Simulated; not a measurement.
Species: U4+. Configuration: [Hg] 5f(up 1.5, down 1.5) 6p(up 3, down 2) (fractional occupations, a model configuration). All-electron calculation, scalar-relativistic Kohn-Sham, PBE, spin-polarised, spherical densities, point nucleus. Program: a radial shooting solver on a logarithmic mesh with Libxc functionals.

Normalised radial functions P(r) = r R(r), r in bohr:

r          6p down  5f down
0.000544    0.0008   0.0000
0.0008446   0.0017   0.0000
0.001311    0.0034   0.0000
0.002036    0.0069   0.0000
0.003137    0.0136   0.0000
0.00487     0.0267   0.0000
0.007562    0.0502   0.0000
0.01174     0.0885   0.0002
0.01823     0.1379   0.0010
0.02831     0.1699   0.0046
0.04395     0.1171   0.0186
0.0677     -0.0654   0.0633
0.1051     -0.2329   0.1775
0.1632     -0.0336   0.3606
0.2534      0.3228   0.4436
0.3935     -0.0153   0.1390
0.611      -0.4904  -0.4938
0.9487      0.1619  -0.9027
1.461       0.8889  -0.7821
2.269       0.6146  -0.3955
3.523       0.1311  -0.1025
5.471       0.0061  -0.0090

6p down: eigenvalue -56.860 eV, 4 radial nodes at r = 0.0595, 0.169, 0.390, 0.884 bohr, <r> = 1.74 bohr, 90 % of the charge inside 2.48 bohr. 5f down: eigenvalue -37.956 eV, 1 radial node at r = 0.438 bohr, <r> = 1.35 bohr, 90 % of the charge inside 2.13 bohr.

The calculation behind this took 0.35 s of wall time on one thread of Arm Neoverse V2. The host was shared, so the time is rough.
